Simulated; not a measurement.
Gas-phase electronic energies from the program, PBE0-D4/def2-TZVP geometries. CCSD(T)/CBS is the MP2 limit (def2-TZVPP, def2-QZVPP) plus CCSD(T) − MP2 in def2-TZVPP, frozen cores. DFT in def2-TZVPP. B3LYP here is the variant with VWN-RPA as its local correlation; programs differ in this. One conformer a species, not always the lowest.

`BNC(O)F` + `CC1CC1` → `BC1CC1` + `CNC(O)F`  (formal exchange of groups at a B–N bond)

```json
{"level": "PBE-D4", "ΔE (kcal/mol)": "35.7", "difference from CCSD(T)/CBS": "-0.1"}
{"level": "r2SCAN-D4", "ΔE (kcal/mol)": "35.6", "difference from CCSD(T)/CBS": "-0.2"}
{"level": "PBE0-D4", "ΔE (kcal/mol)": "35.9", "difference from CCSD(T)/CBS": "0.1"}
{"level": "B3LYP-D4", "ΔE (kcal/mol)": "36.1", "difference from CCSD(T)/CBS": "0.3"}
{"level": "ωB97X-V", "ΔE (kcal/mol)": "35.5", "difference from CCSD(T)/CBS": "-0.3"}
{"level": "ωB97M-V", "ΔE (kcal/mol)": "36.1", "difference from CCSD(T)/CBS": "0.3"}
{"level": "B2PLYP", "ΔE (kcal/mol)": "36.3", "difference from CCSD(T)/CBS": "0.5"}
{"level": "PBE", "ΔE (kcal/mol)": "35.8", "difference from CCSD(T)/CBS": "0.0"}
{"level": "r2SCAN", "ΔE (kcal/mol)": "35.6", "difference from CCSD(T)/CBS": "-0.2"}
{"level": "PBE0", "ΔE (kcal/mol)": "35.9", "difference from CCSD(T)/CBS": "0.1"}
{"level": "B3LYP", "ΔE (kcal/mol)": "36.3", "difference from CCSD(T)/CBS": "0.5"}
{"level": "HF/def2-TZVPP", "ΔE (kcal/mol)": "35.6", "difference from CCSD(T)/CBS": "-0.2"}
{"level": "MP2/def2-TZVPP", "ΔE (kcal/mol)": "36.4", "difference from CCSD(T)/CBS": "0.6"}
{"level": "SCS-MP2/def2-TZVPP", "ΔE (kcal/mol)": "36.0", "difference from CCSD(T)/CBS": "0.2"}
{"level": "CCSD/def2-TZVPP", "ΔE (kcal/mol)": "36.2", "difference from CCSD(T)/CBS": "0.4"}
{"level": "CCSD(T)/def2-TZVPP", "ΔE (kcal/mol)": "36.1", "difference from CCSD(T)/CBS": "0.3"}
{"level": "HF/def2-QZVPP", "ΔE (kcal/mol)": "35.6", "difference from CCSD(T)/CBS": "-0.2"}
{"level": "MP2/def2-QZVPP", "ΔE (kcal/mol)": "36.2", "difference from CCSD(T)/CBS": "0.4"}
{"level": "SCS-MP2/def2-QZVPP", "ΔE (kcal/mol)": "35.9", "difference from CCSD(T)/CBS": "0.1"}
{"level": "HF/CBS(def2)", "ΔE (kcal/mol)": "35.6", "difference from CCSD(T)/CBS": "-0.2"}
{"level": "MP2/CBS(def2)", "ΔE (kcal/mol)": "36.0", "difference from CCSD(T)/CBS": "0.2"}
{"level": "CCSD/CBS(def2)", "ΔE (kcal/mol)": "35.8", "difference from CCSD(T)/CBS": "0.0"}
{"level": "CCSD(T)/CBS", "ΔE (kcal/mol)": "35.8", "difference from CCSD(T)/CBS": "0"}
```

Largest T1 diagnostic among the species: 0.013.

CCSD(T)/CBS has its own doubt, a few kJ/mol and more with outer-core shells, so smaller differences from it don't rank the levels.

Wall times of runs on species here (10 to 12 atoms): PBE-D4/def2-TZVPP single point (4 runs), 1.4 to 3.8 s each on 2 to 4 threads; B3LYP-D4/def2-TZVPP single point (4 runs), 2.4 to 6 s each on 2 to 4 threads; wB97X-V/def2-TZVPP single point (4 runs), 3.9 to 12 s each on 2 to 4 threads; B97M-V/def2-TZVPP single point (2 runs), 12 to 15 s each on 2 threads; PBE0-D4/def2-TZVP relaxation (4 runs), 18 to 26 s each on 2 to 4 threads; PBE0-D4/def2-TZVP vibrational analysis (2 runs), 2.6 to 3.2 min each on 2 threads. They ran on Arm Neoverse V1 or Arm Neoverse V2. The hosts were shared with other jobs. The program was a development build.
